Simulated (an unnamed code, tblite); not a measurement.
Removing and adding an electron: Cu(hfac)(PH3) (C5H4CuF6O2P). The state is a singlet with charge 0. Geometry: PBE-D4/def2-SVP. The unnamed code, gas phase; energy differences of separate SCF runs; the oxidised species was run as a doublet alone; the reduced species was run as a doublet alone.

Cartesian coordinates in Å:
```
Cu 0.555 1.676 0.046
O -0.916 0.793 -0.930
C -1.143 -0.451 -0.823
C -2.346 -0.928 -1.667
F -2.171 -0.591 -2.961
F -3.478 -0.334 -1.231
F -2.533 -2.266 -1.608
C -0.455 -1.404 -0.043
C 0.635 -1.081 0.791
C 1.273 -2.213 1.629
F 2.605 -2.253 1.424
F 0.770 -3.433 1.334
F 1.060 -1.985 2.944
O 1.182 0.050 0.973
H -0.791 -2.446 -0.080
P 1.253 3.705 0.063
H 0.341 4.805 -0.054
H 2.153 4.120 -0.971
H 2.005 4.236 1.163
```

The xTB rows come from tblite. Single mean-field runs in def2-TZVP are fitted with def2-universal-jkfit. HOMO above LUMO, or a gap near zero within one spin, warns that the state may not be the lowest or that an electron is smeared out.

```json
{"level": "GFN2-xTB", "−HOMO (eV)": "10.42", "vertical IE (eV)": "13.59", "−LUMO (eV)": "8.93", "vertical EA (eV)": "6.00", "HOMO–LUMO gap (eV)": "1.49", "IE − EA (eV)": "7.60", "remarks": "–"}
{"level": "PBE-D4/def2-TZVP", "−HOMO (eV)": "5.56", "vertical IE (eV)": "8.33", "−LUMO (eV)": "3.17", "vertical EA (eV)": "0.63", "HOMO–LUMO gap (eV)": "2.39", "IE − EA (eV)": "7.70", "remarks": "HOMO above zero (-1 doublet), gap within one spin near zero (-1 doublet)"}
{"level": "PBE0-D4/def2-TZVP", "−HOMO (eV)": "7.09", "vertical IE (eV)": "8.69", "−LUMO (eV)": "2.33", "vertical EA (eV)": "0.69", "HOMO–LUMO gap (eV)": "4.76", "IE − EA (eV)": "8.00", "remarks": "HOMO above zero (-1 doublet)"}
```

Task: Estimate the rows for GFN1-xTB, BLYP-D4/def2-TZVP.

Result: 
```tsv
level	−HOMO (eV)	vertical IE (eV)	−LUMO (eV)	vertical EA (eV)	HOMO–LUMO gap (eV)	IE − EA (eV)	remarks
GFN1-xTB	11.05	13.61	9.45	6.47	1.61	7.15	–
BLYP-D4/def2-TZVP	5.46	8.27	3.04	0.53	2.42	7.74	HOMO above zero (-1 doublet), gap within one spin near zero (-1 doublet)
```

Relaxing the oxidised species (PBE-D4/def2-SVP) changes its energy by -0.26 eV at PBE-D4/def2-TZVP, so the adiabatic ionisation energy to this nearest minimum is 8.07 eV. At PBE0-D4/def2-TZVP it is 8.23 eV.     A HOMO above zero means that the electron is unbound at that level or that self-interaction error raises the level; the energy of removing that electron tells which. Raw xTB energy differences between charge states are shifted by several eV; the methods need an empirical correction for them. Sets without diffuse functions give affinities that are too small.

Wall time of the runs with 19 atoms in the input: BLYP-D4/def2-TZVP single point in the unnamed code (3 runs), 8 to 11 s each on one NVIDIA H100 GPU, with 2 threads; PBE-D4/def2-TZVP single point in the unnamed code (4 runs), 6.5 to 10 s each on one NVIDIA H100 GPU, with 2 threads; PBE0-D4/def2-TZVP single point in the unnamed code (3 runs), 9 to 21 s each on one NVIDIA H100 GPU, with 2 threads. They ran on 2 threads of AMD EPYC 7R13, plus one NVIDIA H100 GPU. Each time covers all that its run computed. The hosts and some GPUs were shared, and the unnamed code was a development build.
